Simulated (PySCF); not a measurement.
# Mayer bond orders and bond lengths

Species: C6H15P.
SMILES with atom numbers: `[CH3:1][CH2:2][PH:3][C:4]([CH3:5])([CH3:6])[CH3:7]` (hydrogens: H8, H9, H10 on C1; H11, H12 on C2; H13 on P3; H14, H15, H16 on C5; H17, H18, H19 on C6; H20, H21, H22 on C7)

Geometry (GFN2-xTB, Å), atoms numbered from 1 in this order:
```
atom  x, y, z in Å
C1     3.2334   -0.2236   -0.1561
C2     1.7947    0.1455   -0.5012
P3     0.6896   -0.2215    0.9549
C4    -1.0439    0.0659    0.2514
C5    -2.0041   -0.4369    1.3329
C6    -1.2409    1.5682    0.0522
C7    -1.3119   -0.6798   -1.0531
H8     3.3135   -1.2884    0.0568
H9     3.5677    0.3222    0.7243
H10    3.9005    0.0138   -0.9831
H11    1.4678   -0.4032   -1.3868
H12    1.7302    1.2170   -0.7110
H13    0.6722   -1.6101    0.7397
H14   -3.0376   -0.2539    1.0413
H15   -1.8747   -1.5065    1.4929
H16   -1.8160    0.0739    2.2760
H17   -2.2754    1.7829   -0.2127
H18   -0.6013    1.9427   -0.7452
H19   -1.0015    2.1074    0.9679
H20   -2.3616   -0.5726   -1.3254
H21   -0.7148   -0.2817   -1.8703
H22   -1.0965   -1.7421   -0.9463
```

Bond orders from the PBE0/pcSseg-1 density (PySCF). Geometry: GFN2-xTB, one conformer, isolated molecule.

**Question.** How far do the computed orders between heavy atoms stray from the drawn ones?

**Answer.** The largest departure is 0.057, at P3–C4 (drawn single, 0.943).

**Question.** Give the Mayer order of every bond, beside its length.

**Answer.** 
| bond | drawn as | length (Å) | Mayer order |
| --- | --- | --- | --- |
| C1–C2 | single | 1.525 | 1.052 |
| C2–P3 | single | 1.864 | 0.965 |
| P3–C4 | single | 1.893 | 0.943 |
| C4–C5 | single | 1.531 | 1.009 |
| C4–C6 | single | 1.528 | 0.995 |
| C4–C7 | single | 1.526 | 0.986 |
| C1–H8 | single | 1.089 | 0.968 |
| C1–H9 | single | 1.088 | 0.964 |
| C1–H10 | single | 1.089 | 0.964 |
| C2–H11 | single | 1.092 | 0.931 |
| C2–H12 | single | 1.094 | 0.937 |
| P3–H13 | single | 1.405 | 0.922 |
| C5–H14 | single | 1.089 | 0.959 |
| C5–H15 | single | 1.089 | 0.963 |
| C5–H16 | single | 1.089 | 0.959 |
| C6–H17 | single | 1.089 | 0.962 |
| C6–H18 | single | 1.089 | 0.961 |
| C6–H19 | single | 1.089 | 0.960 |
| C7–H20 | single | 1.090 | 0.960 |
| C7–H21 | single | 1.088 | 0.961 |
| C7–H22 | single | 1.089 | 0.964 |

By pair of heavy elements: C–C: lowest C4–C7 (0.986, 1.526 Å), highest C1–C2 (1.052, 1.525 Å); in 1 of the 6 pairs the longer bond (by over 0.003 Å) has the higher order (by 0.02 or more). C–P: lowest P3–C4 (0.943, 1.893 Å), highest C2–P3 (0.965, 1.864 Å).

**Question.** Sum the orders of all bonds at each heavy atom with more than one neighbour and set the sums beside the valence in the SMILES.

**Answer.** C1 3.948 (drawn 4), C2 3.885 (drawn 4), P3 2.830 (drawn 3), C4 3.933 (drawn 4), C5 3.890 (drawn 4), C6 3.878 (drawn 4), C7 3.871 (drawn 4). Orders between atoms that aren't bonded are not in these sums.

The Mayer order sums products of elements of PS (density times overlap matrix) between the two atoms' basis functions, so it depends on the basis set.

The run behind these numbers computed NMR shieldings as well. The run took 55 s of wall time on one thread of an Arm Neoverse N1, shared host, and the process peaked at 0.90 GiB of memory.
